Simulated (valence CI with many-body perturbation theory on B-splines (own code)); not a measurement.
# Energy levels of Cf XCI

Method: relativistic CI+MBPT: six valence electrons over a frozen Dirac-Fock core [He], a basis of 9 s, 9 p, 8 d, 6 f, 3 g, 1 h functions for each j, with the one-electron correlation potential Σ1 (screened to all orders), the two-electron term Σ2, the three-electron term Σ3, Breit, model QED; selected single and double excitations, second order for the rest, scaled by the run's own slope (own B-spline code, finite nucleus).

The last digits are not significant, and no measured levels were compared; by estimate large intervals hold to a few tenths of a per cent, small ones and those within an open d or f shell to about a per cent. Among the levels kept, up to 1800 cm⁻¹ of a level comes from second order outside the variational space, and about a tenth of that is noise between levels of different J, which matters for small intervals.

Levels 46 to 50 of 50, with energies above the lowest level, (2s^2 2p1/2^2 2p3/2^2) J=2. "Leading %" is the weight of the configuration and term that name the level; weights of strongly mixed levels are sums over their largest components and can fall short, so below about 35 % the name and the second component can differ from the true leading terms, or belong to a minority configuration. In the jj column 3d3/2^4 stands for four electrons in 3d with j = 3/2. Lifetimes count E1, E2, E3, M1 and M2 decay at the calculated energies, and are blank where another channel may lead or the interval is too uncertain; long ones can be off by a factor of two.

```json
{"No.": "46", "Configuration": "2s2p⁴3s", "Term": "¹S", "J": "0", "E (Ry)": "1554.4", "Leading %": "66", "Second component": "34 % 2s2p⁴3s ³P", "Lifetime": "1.46 fs", "g": "", "Leading jj": "2s 2p1/2^2 2p3/2^2 3s (99 %)"}
{"No.": "47", "Configuration": "2s2p⁴3p", "Term": "³P°", "J": "1", "E (Ry)": "1564.4", "Leading %": "50", "Second component": "22 % 2s2p⁴3p ¹P°", "Lifetime": "497 as", "g": "1.275", "Leading jj": "2s 2p1/2^2 2p3/2^2 3p1/2 (100 %)"}
{"No.": "48", "Configuration": "2s2p⁴3p", "Term": "³P°", "J": "1", "E (Ry)": "1564.5", "Leading %": "33", "Second component": "17 % 2s2p⁴3p ³D°", "Lifetime": "450 as", "g": "1.271", "Leading jj": "2s 2p1/2^2 2p3/2^2 3p1/2 (100 %)"}
{"No.": "49", "Configuration": "2s2p⁴3p", "Term": "³D°", "J": "2", "E (Ry)": "1564.6", "Leading %": "31", "Second component": "25 % 2s2p⁴3p ³F°", "Lifetime": "680 as", "g": "1.012", "Leading jj": "2s 2p1/2^2 2p3/2^2 3p1/2 (100 %)"}
{"No.": "50", "Configuration": "2s2p⁴3p", "Term": "³P°", "J": "0", "E (Ry)": "1564.6", "Leading %": "77", "Second component": "19 % 2s2p⁴3p ⁵D°", "Lifetime": "4.84 fs", "g": "", "Leading jj": "2s 2p1/2^2 2p3/2^2 3p1/2 (100 %)"}
```

Where two levels of one J and parity lie close, their mixing, g and order are uncertain.

Time and hardware: the calculation behind this took 3.9 min of wall time on one thread of Intel Xeon at 2.3 GHz. The host was shared, so the time is rough.
